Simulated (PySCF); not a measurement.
Isomers of C8H15P, mass 142.091 u with the commonest isotopes. Theory: PBE0/pcSseg-1 in PySCF (dipole) on a GFN2-xTB geometry, gas phase. One conformer each, none proved a minimum here; rigid rotors.

**Question.** Order these by dipole moment, largest first.
A. `CC=P1(C(C)(C)C)C=C1`
B. `[CH3:1][C:2]#[C:3][P:4]([CH2:5][CH3:6])[CH:7]([CH3:8])[CH3:9]` with C3–P4–C5–C6 -69°, C3–P4–C7–C8 68°
C. `[CH2:1]=[P@@:2]1([CH2:3][CH2:4][CH3:5])[CH:6]=[C:7]1[CH2:8][CH3:9]` with C1–P2–C3–C4 -147°, P2–C3–C4–C5 66°, C6–C7–C8–C9 118°
D. `[CH3:1][CH:2]([CH3:3])[PH:4][C:5]1=[CH:6][CH2:7][CH2:8][CH2:9]1` with C1–C2–P4–C5 162°, C2–P4–C5–C6 101°, C5–C6–C7–C8 11°, C6–C7–C8–C9 -18°, C7–C8–C9–C5 19°, P4–C5–C9–C8 169°
E. `[CH2:1]=[CH:2][CH:3]1[CH2:4][CH2:5][P:6]([CH3:7])[CH2:8][CH2:9]1` with C1–C2–C3–C4 119°, C2–C3–C4–C5 -177°, C3–C4–C5–P6 -66°, C4–C5–P6–C7 160°, C5–P6–C8–C9 -60°
F. `[CH3:1][CH2:2][P:3]([CH3:4])[C:5]1=[CH:6][CH2:7][CH2:8][CH2:9]1` with C1–C2–P3–C4 48°, C2–P3–C5–C6 124°, C5–C6–C7–C8 -14°, C6–C7–C8–C9 20°, C7–C8–C9–C5 -20°, P3–C5–C9–C8 -162°

**Answer.** C (3.35 D), A (2.13 D), B (1.66 D), D (1.52 D), F (1.32 D), E (1.13 D).

**Question.** Order these by radius of gyration √(Σ m r²/M), smallest first.
A. `[CH3:1][CH:2]([CH3:3])[PH:4][C:5]1=[CH:6][CH2:7][CH2:8][CH2:9]1` with C1–C2–P4–C5 162°, C2–P4–C5–C6 101°, C5–C6–C7–C8 11°, C6–C7–C8–C9 -18°, C7–C8–C9–C5 19°, P4–C5–C9–C8 169°
B. `[CH3:1][CH2:2][P:3]([CH3:4])[C:5]1=[CH:6][CH2:7][CH2:8][CH2:9]1` with C1–C2–P3–C4 48°, C2–P3–C5–C6 124°, C5–C6–C7–C8 -14°, C6–C7–C8–C9 20°, C7–C8–C9–C5 -20°, P3–C5–C9–C8 -162°
C. `[CH3:1][C:2]1=[C:3]([CH:4]([CH3:5])[CH3:6])[PH:7][CH2:8][CH2:9]1` with C2–C3–C4–C5 110°, C2–C3–P7–C8 -14°, C3–P7–C8–C9 25°, P7–C8–C9–C2 -29°, C1–C2–C9–C8 -160°
D. `CC=P1(C(C)(C)C)C=C1`
E. `[CH3:1][C:2]#[C:3][P:4]([CH2:5][CH3:6])[CH:7]([CH3:8])[CH3:9]` with C3–P4–C5–C6 -69°, C3–P4–C7–C8 68°

**Answer.** D (2.103 Å), C (2.139 Å), B (2.211 Å), A (2.340 Å), E (2.405 Å).

**Question.** Order these by out-of-plane moment Σ m c² = (Ia + Ib − Ic)/2, smallest first.
A. `[CH3:1][CH2:2][P:3]([CH3:4])[C:5]1=[CH:6][CH2:7][CH2:8][CH2:9]1` with C1–C2–P3–C4 48°, C2–P3–C5–C6 124°, C5–C6–C7–C8 -14°, C6–C7–C8–C9 20°, C7–C8–C9–C5 -20°, P3–C5–C9–C8 -162°
B. `[CH3:1][CH:2]([CH3:3])[PH:4][C:5]1=[CH:6][CH2:7][CH2:8][CH2:9]1` with C1–C2–P4–C5 162°, C2–P4–C5–C6 101°, C5–C6–C7–C8 11°, C6–C7–C8–C9 -18°, C7–C8–C9–C5 19°, P4–C5–C9–C8 169°
C. `[CH2:1]=[P@@:2]1([CH2:3][CH2:4][CH3:5])[CH:6]=[C:7]1[CH2:8][CH3:9]` with C1–P2–C3–C4 -147°, P2–C3–C4–C5 66°, C6–C7–C8–C9 118°
D. `[CH3:1][C:2]#[C:3][P:4]([CH2:5][CH3:6])[CH:7]([CH3:8])[CH3:9]` with C3–P4–C5–C6 -69°, C3–P4–C7–C8 68°
E. `[CH3:1][C:2]1=[C:3]([CH:4]([CH3:5])[CH3:6])[CH2:7][PH:8][CH2:9]1` with C2–C3–C4–C5 105°, C2–C3–C7–P8 -18°, C3–C7–P8–C9 23°, C7–P8–C9–C2 -23°, C1–C2–C9–P8 -164°
F. `[CH2:1]=[CH:2][CH:3]1[CH2:4][CH2:5][P:6]([CH3:7])[CH2:8][CH2:9]1` with C1–C2–C3–C4 119°, C2–C3–C4–C5 -177°, C3–C4–C5–P6 -66°, C4–C5–P6–C7 160°, C5–P6–C8–C9 -60°
G. `[CH3:1][C:2]1=[C:3]([CH:4]([CH3:5])[CH3:6])[PH:7][CH2:8][CH2:9]1` with C2–C3–C4–C5 110°, C2–C3–P7–C8 -14°, C3–P7–C8–C9 25°, P7–C8–C9–C2 -29°, C1–C2–C9–C8 -160°
H. `CC=P1(C(C)(C)C)C=C1`

**Answer.** D (33.87 u·Å²), F (39.30 u·Å²), G (62.45 u·Å²), E (63.16 u·Å²), H (72.76 u·Å²), B (79.02 u·Å²), A (83.52 u·Å²), C (91.28 u·Å²).

```
             SMILES  point group  Ia (u·Å²)  Ib (u·Å²)  Ic (u·Å²)      κ  μa (D)  μb (D)  μc (D)
     CC(C)PC1=CCCC1           C1     186.73     670.65     699.34  -0.97    0.68    0.27    1.33
     CCP(C)C1=CCCC1           C1     229.73     548.51     611.20  -0.86    0.14    0.40    1.25
     CC#CP(CC)C(C)C           C1     338.79     516.99     788.03  -0.21    0.71    0.31    1.47
     C=CC1CCP(C)CC1           Cs     151.13     673.36     745.91  -0.95    0.04    0.00    1.13
   CC1=C(C(C)C)PCC1           C1     287.76     424.61     587.48  -0.26    0.73    1.53    0.26
CC=P1(C(C)(C)C)C=C1           C1     260.76     440.30     555.53  -0.54    1.42    1.57    0.27
C=[P@@]1(CCC)C=C1CC           C1     331.07     452.54     601.05  -0.20    1.47    2.84    1.00
   CC1=C(C(C)C)CPC1           C1     268.71     496.16     638.54  -0.58    1.29    1.10    0.06
```

Run times: 8 timed runs behind this (PBE0/pcSseg-1 NMR shielding; inputs of 24 atoms) took 26 s to 2.2 min of wall time each (median 69 s), on one thread of various AMD EPYC, Arm Neoverse and Intel Xeon processors (where recorded). Some hosts were shared with other jobs, which can slow a run.
